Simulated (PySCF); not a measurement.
PySCF 2.14 calculation with shielding tensors at PBE0/pcSseg-1 (GIAO) and GFN2-xTB geometry; equivalent nuclei averaged, isolated molecule, one conformer, non-relativistic.

Scale: ¹H and ¹³C vs TMS (reference shieldings calculated alike). Shifts are as computed. Against solution values, carbons near 30 ppm lie about +3 ppm off and those near 130 ppm about +5 ppm. Of 1211 compounds with measured shifts, 218 miss one by over three times the rms of a fit or turn the order of signals round; such compounds aren't used in these exercises. OH and NH positions are gas-phase values without hydrogen bonding to other molecules.

Question: Order these molecules by the shift of their most deshielded carbon-bound hydrogen, lowest δ first.
A. C=CC(=C)/C=C\C
B. C=C=N
C. C=C1C=C1CCC

Answer: B (2.98 ppm, hydrogen on a terminal =CH2 carbon), A (6.69 ppm, hydrogen on an alkene CH), C (7.70 ppm, hydrogen on an alkene CH).

Question: Order these molecules by the shift of their most shielded carbon-bound hydrogen, lowest δ first.
A. C=CC(=C)/C=C\C
B. C=C=N
C. C1=C[C@H]2CC[C@@H]1C2

Answer: C (1.02 ppm, hydrogen on an sp3 CH2 in a ring), A (1.69 ppm, hydrogen on an allylic methyl carbon), B (2.98 ppm, hydrogen on a terminal =CH2 carbon).

Question: How many ¹³C and ¹H signals does each give (equivalence by symmetry and fast rotation, but not about amide C–N or C=N bonds)? `C=CC(=C)/C=C\C`, `C1=C[C@H]2CC[C@@H]1C2`, `C=C1C=C1CCC`, `C=C=N`

Answer: C=CC(=C)/C=C\C: 7 C, 8 H; C1=C[C@H]2CC[C@@H]1C2: 4 C, 6 H; C=C1C=C1CCC: 7 C, 6 H; C=C=N: 2 C, 2 H.

Time and hardware: 4 timed runs behind this (PBE0/pcSseg-1 NMR shielding; inputs of 6 to 17 atoms) took 2.1 to 20 s of wall time each, on one thread (processor not recorded).
